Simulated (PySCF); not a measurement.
Molecule: `C[C](=S)[GeH2][SH]`, C₂H₆GeS₂.

Geometry:
| atom | x (Å) | y (Å) | z (Å) |
| --- | --- | --- | --- |
| C1 | -1.327 | -0.822 | 0.075 |
| C2 | -0.619 | 0.341 | -0.531 |
| S3 | -0.999 | 1.000 | -1.966 |
| Ge4 | 0.928 | 1.060 | 0.460 |
| S5 | 2.495 | -0.532 | 0.476 |
| H6 | -0.601 | -1.624 | 0.297 |
| H7 | -1.767 | -0.530 | 1.044 |
| H8 | -2.117 | -1.205 | -0.585 |
| H9 | 1.425 | 2.342 | -0.218 |
| H10 | 0.601 | 1.263 | 1.952 |
| H11 | 2.646 | -0.530 | -0.868 |

Geometry PBE0-D3(BJ)/def2-SVP throughout; GIAO in PySCF 2.14, gas phase, one conformer, non-relativistic; equivalent atoms averaged; basis pcSseg-1.

For orientation, LDA gives these absolute shieldings σ: C2 -144.5, C1 129.1, S3 -954.3, S5 666.4, Ge4 1354.3, H9/H10 25.28, H6/H7/H8 27.07, H11 29.84 ppm.

A run gave: C2 -149.8, C1 135.7, S3 -943.5, S5 710.1, Ge4 1429.7, H9/H10 26.30, H6/H7/H8 27.81, H11 31.04 ppm (absolute shieldings σ).

Q: Which functional was used in that run?
A. mPW1PW91
B. HF
C. BLYP
D. LC-wPBE
E. CAM-B3LYP

A: E. S3 tells them apart best: CAM-B3LYP gives -943.5, LC-wPBE gives -1008.6, mPW1PW91 gives -871.1, BLYP gives -874.4, HF gives -732.2 ppm.

Wall-clock times with 11 atoms in the input: HF/pcSseg-1 NMR shielding, 8.7 s; mPW1PW91/pcSseg-1 NMR shielding, 14 s; LDA/pcSseg-1 NMR shielding, 18 s; CAM-B3LYP/pcSseg-1 NMR shielding, 20 s; BLYP/pcSseg-1 NMR shielding, 21 s; LC-wPBE/pcSseg-1 NMR shielding, 30 s. They ran on one thread (processor not recorded). Each time covers all that its run computed.
